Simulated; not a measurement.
Cost and result up the ladder for cis-V(NHMe2)2Cl4 (C₄H₁₄Cl₄N₂V) (25 atoms). Total charge 0; doublet. Geometry: r2SCAN-D4/def2-SVP.

```xyz
25

C    -0.0159    1.8696   -1.9174
C     1.7888    0.2822   -2.0005
C    -0.6399   -1.6121    2.4656
C    -0.2379    0.7510    2.1505
Cl   -2.3265   -2.5421   -0.0786
Cl   -1.1437   -1.1965   -2.8157
Cl    0.9424   -2.3359   -0.4700
Cl   -2.3139    0.6872   -0.1356
N     0.6114    0.7263   -1.2250
N    -0.1406   -0.5797    1.5396
V    -0.8775   -0.9497   -0.6318
H     0.9573    1.0684   -0.3242
H    -0.7757    2.3311   -1.2769
H    -0.5090    1.4974   -2.8270
H     0.7448    2.6191   -2.1975
H     2.4338    1.1429   -2.2486
H     2.3571   -0.4631   -1.4347
H     1.4359   -0.1847   -2.9307
H     0.8440   -0.7983    1.3615
H    -0.4393   -2.6041    2.0433
H    -1.7268   -1.4964    2.5787
H    -0.1534   -1.5175    3.4531
H     0.3475    0.7983    3.0862
H     0.1260    1.5296    1.4637
H    -1.2889    0.9768    2.3719
```

The program on 2 threads of AMD EPYC 7R13 on a shared host and a share (18 GiB) of an NVIDIA H100 80GB HBM3. Times are rough, and most runs start from the orbitals of an earlier one. No level here is sound enough to serve as a yardstick. Binding counts from free atoms at the same level (C triplet, Cl doublet, N quartet, V quartet, H doublet; other spins of the atoms weren't run), without zero-point energy or a counterpoise term.

B3LYP takes the VWN-RPA correlation. Correlated methods freeze 31 core orbitals; core or outer-core shells of V are correlated, in sets that lack core-valence functions. Single mean-field runs in def2-TZVP are fitted with def2-universal-jkfit. No other spin state of charge 0 was run. Another isomer (doublet) lies 0.37 eV lower at PBE0-D4/def2-TZVP; other spin states weren't run for this one.

Correlated methods converge slowly with the basis.

| level | functions | wall time |
| --- | --- | --- |
| HF/STO-3G | 98 | 1.8 s |
| PBE0-D4/def2-SVP | 257 | 5.5 s |
| MP2/def2-TZVP | 463 | 5.5 s |
| B3LYP-D4/def2-TZVP | 463 | 6 s |

Task: Estimate what each level gives for the binding energy per atom (eV).

Result: 
```json
{"level": "HF/STO-3G", "binding energy per atom (eV)": "3.41"}
{"level": "PBE0-D4/def2-SVP", "binding energy per atom (eV)": "3.77"}
{"level": "MP2/def2-TZVP", "binding energy per atom (eV)": "3.63"}
{"level": "B3LYP-D4/def2-TZVP", "binding energy per atom (eV)": "3.71"}
```
